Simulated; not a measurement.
The nuclear charge of neutral plutonium is varied continuously with 94 electrons held in [Rn] 5f6 7s2. Method: non-relativistic Kohn-Sham, r2SCAN, spin-polarised, spherical densities, point nucleus; open shells are filled with parallel spins first (spin-orbit coupling, left out, can overturn this in heavy ions); meta-GGA in the generalised Kohn-Sham scheme; relativity is left out, which matters for an element this heavy; computed with a radial shooting solver on a logarithmic mesh with Libxc functionals. By the Hellmann-Feynman theorem dE/dZ = E(electron-nucleus)/Z, the electronic potential at the nucleus.

Z      E (hartree)  E(electron-nucleus)/Z (hartree)  HOMO  e(HOMO) (eV)  <r> HOMO (bohr)
94     -27013.6784                         -681.840    7s        -3.105            5.099
94.25  -27184.4353                         -684.215    7s        -4.403            4.796
94.5   -27355.7856                         -686.587    7s        -5.802            4.550
94.75  -27527.7284                         -688.955    7s        -7.293            4.345
95     -27700.2627                         -691.320    7s        -8.867            4.169

 No converged solution with all levels bound was reached at Z = 93.75.

Timing: 6 timed runs behind this (1 unconverged or failed) lasted 0.58 to 3.4 s of wall time each (median 1.1 s), on one thread (processor not recorded).
